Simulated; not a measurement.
The numbers below are computed, except where a source is named.
All-electron atom: Np1.5+ in [Rn] 5f2 6d1 7s1 7p1.5 (fractional occupations, a model configuration).

Level of theory: scalar-relativistic Kohn-Sham, r2SCAN, spin-unpolarised, spherical densities, finite nucleus; meta-GGA in the generalised Kohn-Sham scheme; Fermi nuclear charge, rms radius 5.7436 fm (a radial shooting solver on a logarithmic mesh with Libxc functionals).

Energy parts (Ry):
total: -57501.0311
kinetic: 67844.6461
electron-nucleus: -145577.3403
Hartree: 21192.0641
exchange-correlation: -960.4010

Orbitals (lengths in bohr, moments of r in powers of bohr; <r^-3> diverges for s and p1/2; r(max) is where P^2 peaks; r(90%) holds 90 % of the orbital's charge):
| orbital | occ. | eigenvalue (Ry) | <r^-3> | r(max) | <r^4> | r(90%) |
|---|---|---|---|---|---|---|
| 1s | 2 | -8759.839 | - | 0.007970 | 1.852e-07 | 0.0249 |
| 2s | 2 | -1649.097 | - | 0.04750 | 0.00002521 | 0.0882 |
| 2p | 6 | -1365.887 | 49760 | 0.04070 | 0.00002319 | 0.0862 |
| 3s | 2 | -420.5319 | - | 0.1345 | 0.0008867 | 0.214 |
| 3p | 6 | -341.8368 | 12150 | 0.1375 | 0.001067 | 0.224 |
| 3d | 10 | -274.3377 | 1333 | 0.1126 | 0.0008268 | 0.211 |
| 4s | 2 | -110.0209 | - | 0.2993 | 0.01780 | 0.449 |
| 4p | 6 | -84.22957 | 3211 | 0.3202 | 0.02479 | 0.489 |
| 4d | 10 | -58.46992 | 322.3 | 0.3233 | 0.03115 | 0.520 |
| 4f | 14 | -31.36117 | 72.20 | 0.2810 | 0.03540 | 0.537 |
| 5s | 2 | -26.18618 | - | 0.6215 | 0.3187 | 0.922 |
| 5p | 6 | -18.16502 | 765.2 | 0.6893 | 0.5200 | 1.04 |
| 5d | 10 | -9.67769 | 63.96 | 0.7758 | 1.034 | 1.24 |
| 5f | 2 | -1.92607 | 7.430 | 0.9878 | 6.511 | 1.95 |
| 6s | 2 | -5.32506 | - | 1.305 | 6.834 | 1.99 |
| 6p | 6 | -3.24746 | 141.2 | 1.532 | 14.58 | 2.40 |
| 6d | 1 | -1.24021 | 7.543 | 2.032 | 71.20 | 3.59 |
| 7s | 1 | -1.17501 | - | 3.019 | 212.9 | 4.71 |
| 7p | 1.5 | -0.75976 | 20.36 | 3.756 | 493.8 | 5.80 |

The highest occupied level is 7p at -10.337 eV. The electron density at the nucleus is 7.464e+06 e/bohr^3 (large components only).

Cost: the run behind this took 0.18 s of wall time on one thread (processor not recorded).
